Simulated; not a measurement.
`[OH][AlH][CH2][GeH3]` + `[SH][SnH3]` → `[GeH3][SnH3]` + `[OH][AlH][CH2]S`  (redistribution)

Gas-phase electronic energies from the program, PBE0-D4/def2-TZVP geometries. CCSD(T)/CBS adds triple-zeta CCSD(T) − MP2 to the extrapolated MP2 energy (def2 sets, frozen cores). DFT in def2-TZVPP. HSE06 is defined as in plane-wave codes. def2 core potentials past Kr. For Ge, Sn outer-core shells are correlated without core-valence functions, which leaves a few kJ/mol of doubt a bond. Scalar relativity is left out up to krypton. Each species was taken in one conformer, which may not be the lowest.

Task: Is it downhill or uphill in electronic energy at CCSD(T)/CBS, and by how much? (An estimate is asked.)

Result: Computed: Uphill: ΔE = +15.7 kcal/mol.

Task: What do these levels give: LDA (SPW92), r2SCANh-D4, HSE06-D4, r2SCAN, RPA@PBE/def2-TZVPP, SCS-MP2/def2-QZVPP? (An estimate is asked.)

Result: The calculation gave: LDA (SPW92) 11.9, r2SCANh-D4 14.9, HSE06-D4 13.9, r2SCAN 14.9, RPA@PBE/def2-TZVPP 16.0, SCS-MP2/def2-QZVPP 16.7 kcal/mol.

Largest T1 diagnostic among the species: 0.012.

From PBE to PBE0 (25 % exact exchange), in def2-TZVPP and without D4, ΔE moves by +0.8 kcal/mol. Leaving LDA and LC-ωPBE aside and taking each functional with its dispersion term where it has one, the values, not all of them listed here, spread over 4.2 kcal/mol, from PBE-D4 to B97M-V. LDA lies −1.2 kcal/mol from PBE without D4.

Wall-clock times of runs on species here (6 to 11 atoms): HSE06-D4/def2-TZVPP single point (2 runs), 1.1 to 2.5 s each on 2 threads; PBE0-D4/def2-TZVP vibrational analysis (4 runs), 25 s to 2.5 min each on 2 to 4 threads. They ran on Arm Neoverse V1 or Arm Neoverse V2 (where recorded). Some hosts were shared with other jobs. The program was a development build.
